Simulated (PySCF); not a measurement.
## Computed vibrations of Ce(NC)3

Ce(NC)3 (singlet in the valence; each metal's 4f electrons, 1 of them, lie in its core potential, out of spins and levels). PySCF 2.14.0, RKS PBE0, Ce lcecp-1-SVP with ECP47, N def2-SVP, C def2-SVP; non-relativistic Hamiltonian with scalar-relativistic core potentials where named; density fitting; no spin-orbit coupling. Central differences of gradients.

```xyz
7

Ce    0.0000    0.0000    0.0000
N     2.3143    0.0000    0.0000
C     3.5013    0.0000    0.0000
N    -1.1571    2.0042    0.0000
C    -1.7507    3.0322    0.0000
N    -1.1571   -2.0042    0.0000
C    -1.7507   -3.0322    0.0000
```

Run from Python with OMP_NUM_THREADS=2. Where DIIS fails, smearing, a level shift and second-order steps follow.
It took 71 s on 2 threads of Arm Neoverse N1, with other jobs on the host.

Problem. What are the harmonic wavenumbers and infrared intensities?

Solution. Modes are labelled in D3h; negative numbers are unstable modes, those under 60 cm⁻¹ near the noise; a finer grid moves soft modes by up to 10 cm⁻¹.
```
cm⁻¹  km/mol  symmetry
 -26       –      a2''
  50     9.9        e'
  50     9.9        e'
  96     3.4      a2''
 103     0.0       e''
 103     0.0       e''
 113     0.0       a2'
 172     1.3        e'
 172     1.3        e'
 382     0.0       a1'
 400   231.4        e'
 400   231.4        e'
2127   788.2        e'
2127   788.2        e'
2148     0.0       a1'
```

Problem. Is this a minimum?

Solution. Probably not: 1 unstable, though so soft as to be near the noise; the lowest moves the atoms so:
```
Ce   0.00  0.00 -0.22
N    0.00  0.00  0.33
C    0.00  0.00  0.46
N    0.00  0.00  0.33
C    0.00  0.00  0.46
N    0.00  0.00  0.33
C    0.00  0.00  0.46
```

An lcecp potential fixes the number of 4f electrons, so in runs with it no electron can move into or out of that shell.
